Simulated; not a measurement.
All-electron atom: Sn+ in [Kr] 4d10 5s2 5p1.

All-electron calculation, Dirac Kohn-Sham, SOGGA, spin-unpolarised, spherical densities, finite nucleus; open shells fill j = l - 1/2 first; Fermi nuclear charge, rms radius 4.6519 fm. Program: a radial shooting solver on a logarithmic mesh with Libxc functionals.

Energy parts (eV):
total: -168043.347
kinetic: 176930.117
electron-nucleus: -407631.103
Hartree: 67062.128
exchange-correlation: -4404.489

Orbitals (lengths in bohr, moments of r in powers of bohr; <r^-3> diverges for s and p1/2; r(max) is where P^2 peaks):
1s1/2: occ. 2; eigenvalue (eV) -28985.64; <r^2> 0.001144; r(max) 0.01878
2s1/2: occ. 2; eigenvalue (eV) -4381.284; <r^2> 0.01853; r(max) 0.1063
2p1/2: occ. 2; eigenvalue (eV) -4093.765; <r^2> 0.01377; r(max) 0.08181
2p3/2: occ. 4; eigenvalue (eV) -3863.314; <r^2> 0.01507; r(max) 0.08633; <r^-3> 4298
3s1/2: occ. 2; eigenvalue (eV) -851.5193; <r^2> 0.1318; r(max) 0.3079
3p1/2: occ. 2; eigenvalue (eV) -734.6574; <r^2> 0.1266; r(max) 0.2942
3p3/2: occ. 4; eigenvalue (eV) -692.5773; <r^2> 0.1352; r(max) 0.3045; <r^-3> 800.0
3d3/2: occ. 4; eigenvalue (eV) -485.7803; <r^2> 0.1161; r(max) 0.2493; <r^-3> 125.7
3d5/2: occ. 6; eigenvalue (eV) -477.0914; <r^2> 0.1186; r(max) 0.2522; <r^-3> 117.3
4s1/2: occ. 2; eigenvalue (eV) -141.3868; <r^2> 0.7589; r(max) 0.7458
4p1/2: occ. 2; eigenvalue (eV) -102.5166; <r^2> 0.8570; r(max) 0.7718
4p3/2: occ. 4; eigenvalue (eV) -94.9280; <r^2> 0.9173; r(max) 0.7966; <r^-3> 144.2
4d3/2: occ. 4; eigenvalue (eV) -34.1363; <r^2> 1.410; r(max) 0.8818; <r^-3> 15.52
4d5/2: occ. 6; eigenvalue (eV) -33.0914; <r^2> 1.448; r(max) 0.8915; <r^-3> 14.30
5s1/2: occ. 2; eigenvalue (eV) -17.6412; <r^2> 6.024; r(max) 1.985
5p1/2: occ. 1; eigenvalue (eV) -10.4767; <r^2> 9.145; r(max) 2.363
5p3/2: occ. 0; eigenvalue (eV) -9.9009; <r^2> 9.848; r(max) 2.455; <r^-3> 10.89

The highest occupied level is 5p1/2 at -10.477 eV. Summed over all electrons, <r^2> = 44.78 bohr^2, which gives a Langevin (diamagnetic) susceptibility term of -35.5 x 10^-6 cm^3/mol. The electron density at the nucleus is 1.908e+05 e/bohr^3. The density falls to 0.001 e/bohr^3 at r = 4.18 bohr.

The run behind this needed 0.15 s of wall time on one thread (processor not recorded).
